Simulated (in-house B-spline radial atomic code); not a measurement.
Radial electron density of Md, [Rn] (5f5/2)6 (5f7/2)7 7s2. Method: Dirac-Hartree-Fock, average of the jj configuration, Fermi nucleus of rms radius 5.89206 fm. Calculated with an all-electron radial atomic-structure program (B-spline basis).

Columns: r (bohr), 4πr²n(r) (electrons per bohr), bar.

```
0.000198    4.449 #
0.000251    6.315 #
0.000319    8.877 ##
0.000404    12.27 ###
0.000513    16.86 ####
0.000651     22.9 #####
0.000826    30.77 #######
 0.00105    40.94 #########
 0.00133    53.51 ############
 0.00169    69.02 ###############
 0.00214    86.93 ###################
 0.00271    106.8 #######################
 0.00344    127.4 ############################
 0.00437    146.4 ################################
 0.00554    160.3 ###################################
 0.00703    166.3 #####################################
 0.00892    163.2 ####################################
  0.0113    153.5 ##################################
  0.0144    144.3 ################################
  0.0182    146.2 ################################
  0.0231      164 ####################################
  0.0293    188.8 ##########################################
  0.0372      200 ############################################
  0.0472    185.3 #########################################
  0.0599    164.6 ####################################
   0.076    171.7 ######################################
  0.0964    196.4 ###########################################
   0.122    185.8 #########################################
   0.155    141.7 ###############################
   0.197    132.8 #############################
    0.25    149.7 #################################
   0.317    120.3 ##########################
   0.402    69.19 ###############
    0.51    53.28 ############
   0.647    51.34 ###########
   0.821    38.57 ########
    1.04    25.03 ######
    1.32    15.55 ###
    1.68    8.235 ##
    2.13    3.547 #
     2.7    1.463 
    3.42   0.8013 
    4.34   0.5036 
    5.51   0.2517 
    6.99  0.08366 
    8.87  0.01639 
    11.3 0.001586 
    14.3 7.156e-05
```

On this grid the curve has 4 maxima, near 0.00703, 0.0372, 0.0964, 0.25 bohr.

The 5f5/2 radial function P(r) = rR(r), positive near the nucleus, with its small component Q(r) (sign convention: Q ≈ (P' + κP/r)/2c):

| r (bohr) | P | Q |
| --- | --- | --- |
| 0.0182 | 0.002269 | 0.002553 |
| 0.0293 | 0.01069 | 0.007616 |
| 0.0472 | 0.04468 | 0.01928 |
| 0.076 | 0.1523 | 0.03778 |
| 0.122 | 0.3753 | 0.04952 |
| 0.197 | 0.5556 | 0.03074 |
| 0.317 | 0.2129 | -0.009703 |
| 0.51 | -0.6548 | -0.0264 |
| 0.821 | -1.065 | -0.01366 |
| 1.32 | -0.7158 | -0.003052 |
| 2.13 | -0.2785 | -0.000249 |
| 3.42 | -0.06592 | 4.771e-05 |
| 5.51 | -0.007598 | 1.272e-05 |

Cost: the run behind this took 2.8 s of wall time on one thread (processor not recorded).
